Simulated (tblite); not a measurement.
Compound: C3H9PSSi.
Z-matrix (Å and degrees, GFN2-xTB geometry), rows numbered from 1:
```
C 
C   1  1.3234
P   2  1.8087  1  123.27
S   3  1.9320  2  113.10  1  -114.23
C   3  1.8206  2  106.73  1   116.91
Si  5  1.9132  3  109.87  2  -169.36
H   1  1.0781  2  122.14  3   175.14
H   1  1.0791  2  121.32  3    -5.71
H   2  1.0851  1  122.11  3  -172.34
H   3  1.4016  2  101.01  1    10.12
H   5  1.0907  3  108.72  2   -46.40
H   5  1.0927  3  106.86  2    70.46
H   6  1.4571  5  109.74  3   -67.18
H   6  1.4631  5  105.86  3   172.32
H   6  1.4659  5  107.39  3    54.37
```

All values are computed: GFN2-xTB (tblite) harmonic vibrations without scaling, gas phase. Errors from tens to a few hundred cm⁻¹ against measured bands are possible. Modes of hydrogen on phosphorus and silicon can be 10 to 20 % off. One conformer, not necessarily the lowest.

Harmonic wavenumbers (cm⁻¹): 46.4, 59.6, 104.3, 110.0, 171.0, 207.4, 230.3, 336.0, 503.9, 525.8, 540.0, 654.2, 690.9, 706.5, 751.3, 759.6, 765.5, 777.2, 804.8, 856.1, 866.7, 900.9, 993.8, 1001.5, 1012.4, 1103.4, 1221.7, 1388.8, 1398.9, 1652.0, 2197.8, 2252.4, 2279.4, 2332.5, 2947.4, 2961.9, 3014.5, 3081.5, 3110.0.

A = 2560, B = 1173, C = 867.3 MHz; mass 135.993 u (most abundant isotopes); point group C1, symmetry number 1.

Question: What is the zero-point energy?

Answer: ½Σν̃ = 22659 cm⁻¹ = 64.79 kcal/mol.

Question: What is S at 298.15 K and 1 bar for an ideal gas of classical rigid rotors and harmonic oscillators?

Answer: Translation 40.66, rotation 29.20, vibration 28.51: S = 98.4 cal/(mol K).

Question: And Cp and H(298.15 K) − H(0)?

Answer: Cp = 36.05 cal/(mol K), of which vibrations give 28.10 (their classical limit is 39 R = 77.5); H(298.15 K) − H(0) = 6.71 kcal/mol without the zero-point energy, 4.34 from vibrations.

Question: What must be added to the electronic energy to get the Gibbs energy at 298.15 K and 1 bar?

Answer: ZPE + [H(298.15 K) − H(0)] − T·S = 64.79 + 6.71 − 29.33 = 42.17 kcal/mol.

Question: How do the functions run with temperature in this model?

Answer: 
| T (K) | S (cal/(mol K)) | Cp (cal/(mol K)) | H − H(0) (kcal/mol) | G − H(0) (kcal/mol) | ln q(vib) |
| --- | --- | --- | --- | --- | --- |
| 50 | 59.3 | 13.8 | 0.52 | -2.45 | 0.61 |
| 100 | 70.5 | 18.7 | 1.34 | -5.71 | 1.94 |
| 373.15 | 107.1 | 42.1 | 9.64 | -30.33 | 8.85 |
| 500 | 120.6 | 50.1 | 15.52 | -44.80 | 11.86 |
| 750 | 143.1 | 60.7 | 29.48 | -77.87 | 17.40 |
| 1000 | 161.6 | 67.5 | 45.55 | -116.03 | 22.39 |

q(vib) and H(0) count from the zero-point level.

Question: Blend soft modes into free rotors: weight 1/[1 + (100 cm⁻¹/ν̃)⁴] for the oscillator and the rest for a rotor with moment μB/(μ + B), μ = h/(8π²ν), B = 10⁻⁴⁴ kg m². What vibrational entropy results?

Answer: 25.79 cal/(mol K) in place of 28.51, which changes −T·S at 298.15 K by +0.81 kcal/mol.

Hindered rotation and anharmonicity are outside this model. Other conformers, if any are populated, would add a mixing term that is left out. The structure is chiral; the term R ln 2 for an equal mix with its mirror image is left out.
